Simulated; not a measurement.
Input (FCI/cc-pVDZ):

Input:
```yaml
crystal:
  periodic: [false, false, false]
  atoms:
    - {symbol: B, position_ang: [0.04080847, -0.05580682, 0.09112762]}
    - {symbol: H, position_ang: [-1.00450769, 0.19862766, -0.59340311]}
    - {symbol: H, position_ang: [0.45813034, -0.62650713, 1.02303099]}
    - {symbol: H, position_ang: [0.34233501, 0.70691356, -0.88526598]}
basis:
  gaussian:
    orbitals: cc-pVDZ
total_charge: 1
magnetization: {spin_polarized: true, initial_magnetization: 1}
correlation: {method: fci, electrons: outside_noble_gas}
```

Output:

```
WARN dft: RAYON_NUM_THREADS=1 ignored (pool sized by the plan → 1); use --threads N
Functional definition: HF
integrals: 0.01 GiB planned
515 factors; integrals over basis functions are off by at most 1.8e-7 eV
mean field: 0.05 GiB planned
mean field evaluation 1: about -706.4549 eV, gradient 7.2e0 eV
mean field evaluation 2: about -706.4547 eV, gradient 7.2e0 eV
mean field evaluation 4: about -706.9445 eV, gradient 4.3e-1 eV
mean field evaluation 8: about -706.9478 eV, gradient 1.1e-6 eV
mean field -706.94780393 eV, -25.9798526081 hartree, gradient 1.3e-6 eV, S^2 0.759655; 0 other end points of the search recorded, 0 dependent functions left out
1 core orbitals not correlated
reference -706.82910070 eV, -25.9754903447 hartree; 3, 2 occupied and 25, 26 virtual orbitals, 515 factors
configuration interaction: 0.22 GiB planned
state -709.41996475 eV, -26.0707028424 hartree
Total energy: -709.41996475 eV, -26.0707028424 hartree
```
